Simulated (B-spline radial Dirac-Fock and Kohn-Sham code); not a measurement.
Electron momentum distribution of Cm⁴⁺: Compton profiles

System: the Cm⁴⁺ ion in the configuration [Rn] 5f6.

Input of the calculation (task.json; shells as n, l, electrons):

```json
{"items": [{
  "Z": 96,
  "q": 4,
  "cfg": [[1, 0, 2], [2, 0, 2], [2, 1, 6], [3, 0, 2], [3, 1, 6], [3, 2, 10], [4, 0, 2], [4, 1, 6], [4, 2, 10], [4, 3, 14], [5, 0, 2], [5, 1, 6], [5, 2, 10], [5, 3, 6], [6, 0, 2], [6, 1, 6]],
  "A": 247,
  "rrms": 5.8153,
  "do": ["scatter"],
  "s": [0.0, 0.05, 0.1, 0.15, 0.2, 0.25, 0.3, 0.35, 0.4, 0.45, 0.5, 0.6, 0.7, 0.8, 0.9, 1.0, 1.1, 1.2, 1.4, 1.6, 1.8, 2.0, 2.5, 3.0, 3.5, 4.0, 5.0, 6.0],
  "pz": [0, 0.1, 0.14, 0.21, 0.3, 0.44, 0.64, 0.92, 1.3, 1.9, 2.8, 4.0, 5.9, 8.5, 12.0, 18.0, 26.0, 37.0, 54.0, 78.0, 110.0],
  "hv_scatter": [1000, 2000, 5000, 8047.8, 50000, 100000, 200000, 1000000]
}]}
```

Command: `python xray_run.py task.json out`

Level of theory: the impulse approximation on Dirac-Fock densities; a radial finite-basis atomic code. pz is in atomic units of momentum; subshell profiles are per electron, for a selection of subshells; open shells are spread over both j values by their weights.

```
  pz   J total   J 2p3/2   J 5d5/2   J 6p3/2
   0     9.293    0.0145     0.135     0.381
0.14     9.266    0.0145     0.135     0.381
0.21     9.230    0.0145     0.135     0.381
 0.3     9.160    0.0145     0.135     0.378
0.44     8.993    0.0145     0.135     0.370
0.64     8.621    0.0145     0.135     0.339
0.92     7.897    0.0145     0.135     0.260
 1.3     6.849    0.0145     0.133     0.136
 1.9     5.688    0.0145     0.124    0.0340
 2.8     4.497    0.0145    0.0897    0.0208
   4     3.132    0.0145    0.0384    0.0100
 5.9     2.128    0.0145   0.00741   0.00214
 8.5     1.462    0.0143   0.00550   0.00143
  12    0.8540    0.0139   0.00210  0.000271
  18    0.4085    0.0125  0.000420  0.000173
  26    0.1881   0.00939  0.000323  2.87e-05
  37   0.08023   0.00520  9.37e-05  1.51e-05
  54   0.02906   0.00171  1.07e-05  7.57e-06
  78   0.01056  0.000351    < 1e-6  1.58e-06
 110  0.004020  5.68e-05    < 1e-6    < 1e-6
```

J(0) = 9.293. The 6p3/2 subshell gives the largest part, 16 %.

Mean momentum ⟨p⟩ by subshell (a.u.): 1s1/2 121, 2s1/2 43.0, 2p1/2 55.5, 2p3/2 43.5, 3s1/2 21.1, 3p1/2 25.1, 3p3/2 21.5, 3d3/2 25.8, 3d5/2 24.8, 4s1/2 11.3, 4p1/2 12.8, 4p3/2 11.3, 4d3/2 12.7, 4d5/2 12.3, 4f5/2 13.5, 4f7/2 13.3, 5s1/2 5.77, 5p1/2 6.22, 5p3/2 5.52, 5d3/2 5.64, 5d5/2 5.44, 5f5/2 4.51, 5f7/2 4.41, 6s1/2 2.52, 6p1/2 2.59, 6p3/2 2.23.
